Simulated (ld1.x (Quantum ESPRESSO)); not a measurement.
## gadolinium (Gd): TM pseudisation with LDA (PZ), scalar-relativistic reference atom.

```json
{
  "Element": "gadolinium (Gd)",
  "Generator": "ld1.x (Quantum ESPRESSO) 7.5",
  "Type": "norm-conserving Troullier–Martins (Kleinman–Bylander form)",
  "Functional": "LDA (PZ)",
  "Relativity": "scalar-relativistic",
  "Frozen core": "[Kr] 4d10 4f7",
  "Valence charge": "11",
  "Reference configuration": "5s2 5p6 5d1 6s1.75 6p0.25",
  "Partial waves": "5s (bound): rc 2.05 bohr; 5p (bound): rc 2.00 bohr; 5d (bound): rc 3.45 bohr",
  "Local potential": "the d channel",
  "Core correction": "a·sin(br)/r model core inside 1.95 bohr"
}
```

Occupied shells without a wave of their own: 6p, 6s. They enter only through the test configuration that unscreens the potential, and ld1.x also counts them in the model core charge.

All-electron outer shells of the reference configuration (LDA (PZ), scalar-relativistic, ld1.x):

```
shell  level (eV)  outermost node (bohr)  outermost maximum (bohr)
   4d     -147.91                   0.27                      0.56
   5s      -50.20                   0.65                      1.20
   5p      -27.70                   0.70                      1.35
   4f       -9.24                      –                      0.56
   6s       -4.48                   1.60                      3.33
   5d       -2.96                   0.79                      1.97
   6p       -1.56                   1.92                      4.55
```

(1) Does the generator finish with these settings?

Results:

(1) No. ld1.x (Quantum ESPRESSO) 7.5 stopped with "run_pseudo: Errors in PS-KS equation": the pseudo-atom solver did not find the valence states with the expected number of nodes, which is the usual sign of a ghost state. Before that it printed "Warning: n=2, l=0 expected 1 nodes, found 2".

Time and hardware: the calculation behind this lasted 0.67 s of wall time on one thread (processor not recorded).
